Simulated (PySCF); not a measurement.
Species: C₆H₉F.
SMILES: `C1(CC=1)[C@@H](F)CC`

Computed with PySCF at wB97X-D/def2-SVPD, non-relativistic, on one gas-phase PBE0-D3(BJ)/def2-SVP geometry that isn't relaxed in the solvent. The solvent is an IEF-PCM continuum (cavity from Bondi-type radii × 1.2), and excitations are vertical TDDFT with non-equilibrium linear response and a frozen core. Only the electrostatic response of the medium enters.

Gas-phase singlets (H = HOMO, L = LUMO):

```tsv
state	E (eV)	λ (nm)	f	leading configurations
S1	6.410	193	0.142	H→L 89%
S2	6.814	182	0.004	H-1→L 85%, H-1→L+1 8%
S3	7.262	171	0.001	H→L+1 60%, H→L+2 25%
S4	7.668	162	0.023	H→L+2 62%, H→L+1 15%
S5	7.769	160	0.002	H-3→L 45%, H-2→L 13%, H-4→L 9%
```

Q: How does the list change in chloroform (ε = 4.711)?

A: 
```json
{"state": "S1", "E (eV)": "6.347", "λ (nm)": "195", "f": "0.182", "leading configurations": "H→L 92%", "change by rank (eV)": "-0.063"}
{"state": "S2", "E (eV)": "6.813", "λ (nm)": "182", "f": "0.004", "leading configurations": "H-1→L 88%", "change by rank (eV)": "-0.001"}
{"state": "S3", "E (eV)": "7.247", "λ (nm)": "171", "f": "0.002", "leading configurations": "H→L+1 65%, H→L+2 18%", "change by rank (eV)": "-0.015"}
{"state": "S4", "E (eV)": "7.631", "λ (nm)": "162", "f": "0.031", "leading configurations": "H→L+2 70%, H→L+1 12%", "change by rank (eV)": "-0.037"}
{"state": "S5", "E (eV)": "7.772", "λ (nm)": "160", "f": "0.000", "leading configurations": "H-3→L 45%, H-4→L 14%, H-2→L 14%", "change by rank (eV)": "+0.003"}
```

Q: The ground-state energy changes by -0.106 eV from gas to chloroform. By how much does the total energy of gas-phase S1 change?

A: E(S1) = E(S0) + excitation energy, so it changes by -0.106 − 0.063 = -0.169 eV: it is lowered more than the ground state, which is what a red shift means. This is the vertical state, with the slow part of the continuum still set for S0.

Q: How do the frontier levels move from gas to chloroform?

A: 
```
orbital  gas (eV)  solvent (eV)  change (eV)
 LUMO+2      2.79          2.78        -0.01
 LUMO+1      2.49          2.63        +0.14
   LUMO      1.83          1.92        +0.09
   HOMO     -8.96         -8.91        +0.05
 HOMO-1    -10.38        -10.33        +0.05
 HOMO-2    -11.49        -11.39        +0.10
 HOMO-3    -11.64        -11.57        +0.07
```

The HOMO–LUMO gap goes from 10.79 to 10.83 eV.

Shape of the structure used: `[CH3:1][CH2:2][C@H:3]([F:4])[C:5]1=[CH:6][CH2:7]1`: C1–C2–C3–F4 -170°, C2–C3–C5–C6 121°.

Note: wB97X-D ran without an empirical dispersion term, which enters the total energy and its gradient alone.

Of two timed runs behind this (TDDFT wB97X-D/def2-SVPD; inputs of 16 atoms), the shorter took 56 s of wall time and the longer 1.8 min, on one thread (processor not recorded).
